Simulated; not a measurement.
Results of a calculation; reference values are marked as such.
Ar XI, configuration 1s1 2s2 2p4 3p1 (not the ground configuration).

Code: a radial shooting solver on a logarithmic mesh with Libxc functionals. Model: scalar-relativistic Kohn-Sham, BLYP, spin-polarised, spherical densities, finite nucleus; open shells are filled with parallel spins first; Fermi nuclear charge, rms radius 3.4274 fm.

Energy parts (eV):
| part | energy |
|---|---|
| total | -9592.784 |
| kinetic | 9645.393 |
| electron-nucleus | -21037.526 |
| Hartree | 2299.942 |
| exchange-correlation | -500.593 |

Orbitals (lengths in bohr, moments of r in powers of bohr; <r^-3> diverges for s and p1/2; r(90%) holds 90 % of the orbital's charge):
orbital	occ.	eigenvalue (eV)	r(90%)	<r^-3>	<r>
1s up	1	-3691.668	0.149	-	0.08386
2s up	1	-628.2565	0.578	-	0.3747
2s down	1	-612.5675	0.586	-	0.3793
2p up	3	-578.2762	0.531	174.9	0.3255
2p down	1	-560.0721	0.541	164.5	0.3318
3p up	1	-209.6154	1.40	35.89	0.9452

The highest occupied level is 3p up at -209.62 eV. Summed over all electrons, <r^2> = 1.894 bohr^2, which gives a Langevin (diamagnetic) susceptibility term of -1.5 x 10^-6 cm^3/mol.

Empty levels of this run are not shown, since the potential may be unsettled where no density lies.

Time and hardware: the calculation behind this needed 0.68 s on one thread (processor not recorded).
